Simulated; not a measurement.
The numbers below are computed, except where a source is named.
Species: Md V. Configuration: [Rn] 5f11.

Level of theory: Dirac Kohn-Sham, PBE, spin-unpolarised, spherical densities, finite nucleus; open shells fill j = l - 1/2 first; Fermi nuclear charge, rms radius 5.89 fm (estimated from 0.836 A^(1/3) + 0.57 fm) (a radial shooting solver on a logarithmic mesh with Libxc functionals).

Energy parts (hartree):
part                       energy
total                 -35807.9131
kinetic                46421.2709
electron-nucleus      -94667.3247
Hartree                13008.4069
exchange-correlation    -570.2662

Orbitals (lengths in bohr, moments of r in powers of bohr; r(90%) holds 90 % of the orbital's charge):
| orbital | occ. | eigenvalue (hartree) | <1/r> | r(90%) | <r^2> |
|---|---|---|---|---|---|
| 1s1/2 | 2 | -5358.513 | 146.4 | 0.0221 | 0.0001990 |
| 2s1/2 | 2 | -1039.602 | 37.89 | 0.0777 | 0.002882 |
| 2p1/2 | 2 | -1007.511 | 37.99 | 0.0666 | 0.001934 |
| 2p3/2 | 4 | -781.2040 | 25.42 | 0.0819 | 0.003089 |
| 3s1/2 | 2 | -271.2554 | 13.61 | 0.189 | 0.01874 |
| 3p1/2 | 2 | -256.1774 | 13.55 | 0.181 | 0.01663 |
| 3p3/2 | 4 | -202.7753 | 10.21 | 0.209 | 0.02264 |
| 3d3/2 | 4 | -179.0435 | 10.11 | 0.186 | 0.01678 |
| 3d5/2 | 6 | -168.8642 | 9.509 | 0.194 | 0.01835 |
| 4s1/2 | 2 | -73.95231 | 5.839 | 0.393 | 0.08529 |
| 4p1/2 | 2 | -66.87964 | 5.737 | 0.393 | 0.08393 |
| 4p3/2 | 4 | -52.31694 | 4.594 | 0.448 | 0.1094 |
| 4d3/2 | 4 | -41.15937 | 4.422 | 0.449 | 0.1062 |
| 4d5/2 | 6 | -38.58890 | 4.209 | 0.464 | 0.1139 |
| 4f5/2 | 6 | -23.88762 | 3.974 | 0.456 | 0.1025 |
| 4f7/2 | 8 | -23.16921 | 3.894 | 0.463 | 0.1060 |
| 5s1/2 | 2 | -18.39726 | 2.657 | 0.784 | 0.3465 |
| 5p1/2 | 2 | -15.44768 | 2.547 | 0.813 | 0.3679 |
| 5p3/2 | 4 | -11.63787 | 2.108 | 0.928 | 0.4796 |
| 5d3/2 | 4 | -7.31423 | 1.892 | 1.03 | 0.5746 |
| 5d5/2 | 6 | -6.74960 | 1.806 | 1.07 | 0.6195 |
| 6s1/2 | 2 | -3.93409 | 1.125 | 1.70 | 1.616 |
| 6p1/2 | 2 | -3.01735 | 1.013 | 1.89 | 1.950 |
| 6p3/2 | 4 | -2.36453 | 0.8339 | 2.22 | 2.683 |
| 5f5/2 | 6 | -1.96729 | 1.333 | 1.54 | 1.164 |
| 5f7/2 | 5 | -1.87958 | 1.297 | 1.59 | 1.229 |

The highest occupied level is 5f7/2 at -51.146 eV. Summed over all electrons, <r^2> = 44.07 bohr^2, which gives a Langevin (diamagnetic) susceptibility term of -34.9 x 10^-6 cm^3/mol. For comparison, the ionisation energy in NIST's Atomic Spectra Database is 54 eV (theoretical). In exact Kohn-Sham theory the highest level is minus the ionisation energy, but local and semilocal functionals leave it too shallow, through self-interaction and a potential that decays too fast; potentials with the right tail come closer. The density falls to 0.001 e/bohr^3 at r = 3.15 bohr.

Beside tabulated values, note that spin-unpolarised runs miss the spin-polarisation part of the exchange energy of open shells.

The run behind this needed 0.25 s of wall time on one thread (processor not recorded).
